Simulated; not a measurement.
Cost and result for the atomization energy of `CB[Te]C` (11 atoms, 10 bonds).

Cartesian coordinates in Å:
```
C -0.455 -0.869 -1.237
B 0.907 -0.121 -1.140
Te 1.560 1.051 0.489
C -0.132 0.854 1.791
H -0.268 -1.937 -1.404
H -1.118 -0.768 -0.377
H -0.992 -0.529 -2.130
H 1.708 -0.167 -2.029
H -0.274 -0.194 2.048
H 0.081 1.429 2.690
H -1.017 1.251 1.300
```

Total charge 0; spin multiplicity 1. Correlated methods include outer-core shells of Te, which these sets cover unevenly. Te: def2 effective core potential. Geometry: relaxed with PBE0-D4/def2-TZVP. It is one conformer, not always the lowest. Program: an electronic-structure code. All runs use 4 threads of an Arm Neoverse V1 on a shared host. Times are those of one run each, without the atoms' runs, and a repeat can differ threefold. Electronic energies, without spin–orbit coupling; frozen cores. CCSD(T)/CBS adds CCSD(T) − MP2 in def2-TZVPP to the MP2 limit, and its time is that of the two runs behind it. T1 = 0.013. With those shells the extrapolation isn't a true limit. B3LYP takes the VWN-RPA correlation (the form of Gaussian; ORCA's B3LYP/G).

CCSD(T)/CBS is a level of theory with its own doubt, some kJ/mol a heavy atom from the limit and from the frozen cores, so smaller differences don't rank the functionals.

```json
{"level": "PBE-D4/def2-TZVPP (with forces)", "functions": "241", "wall time": "2.4 s"}
{"level": "PBE0-D4/def2-TZVPP", "functions": "241", "wall time": "2.7 s"}
{"level": "B3LYP-D4/def2-TZVPP (with forces)", "functions": "241", "wall time": "4.3 s"}
{"level": "r2SCAN-D4/def2-TZVPP (with forces)", "functions": "241", "wall time": "4.5 s"}
{"level": "B2PLYP/def2-TZVPP", "functions": "241", "wall time": "5.5 s"}
{"level": "ωB97X-V/def2-TZVPP", "functions": "241", "wall time": "7.5 s"}
{"level": "ωB97M-V/def2-TZVPP (with forces)", "functions": "241", "wall time": "11 s"}
{"level": "MP2/def2-QZVPP", "functions": "463", "wall time": "20 s"}
{"level": "CCSD(T)/def2-TZVPP", "functions": "241", "wall time": "3 min"}
{"level": "CCSD(T)/CBS(def2)", "functions": "–", "wall time": "3.3 min"}
```

Problem. What atomization energy does each give, and how far from CCSD(T)/CBS? (Best estimate.)

Solution. The program gave:
| level | atomization (kJ/mol) | difference from CCSD(T)/CBS | per bond |
| --- | --- | --- | --- |
| PBE-D4/def2-TZVPP (with forces) | 3977.4 | 59.5 | 5.9 |
| PBE0-D4/def2-TZVPP | 3932.2 | 14.3 | 1.4 |
| B3LYP-D4/def2-TZVPP (with forces) | 3920.7 | 2.8 | 0.3 |
| r2SCAN-D4/def2-TZVPP (with forces) | 3927.4 | 9.5 | 1.0 |
| B2PLYP/def2-TZVPP | 3874.3 | -43.6 | -4.4 |
| ωB97X-V/def2-TZVPP | 3911.0 | -6.9 | -0.7 |
| ωB97M-V/def2-TZVPP (with forces) | 3907.5 | -10.4 | -1.0 |
| MP2/def2-QZVPP | 3910.3 | -7.6 | -0.8 |
| CCSD(T)/def2-TZVPP | 3824.3 | -93.6 | -9.4 |
| CCSD(T)/CBS(def2) | 3917.9 | 0.0 | 0.0 |

The D4 term adds +36.1 kJ/mol with B3LYP and +18.9 kJ/mol with PBE0; it sums over pairs of atoms, weighted by their polarisabilities, and B3LYP, whose exchange is more repulsive, gets the larger term. In def2-TZVPP, CCSD(T) changes the Hartree–Fock value by +874.6 kJ/mol (the triples alone add +52.3 kJ/mol) and MP2 changes it by +905.8 kJ/mol; breaking electron pairs costs correlation energy, which Hartree–Fock lacks. From PBE to PBE0 (25 % exact exchange), in def2-TZVPP and without D4, the atomization energy moves by −41.9 kJ/mol: exact exchange takes away binding that semilocal exchange gives to molecules.

Spin–orbit coupling would lower the free Te atoms strongly, and the atomization energy with them, by more than many differences here.
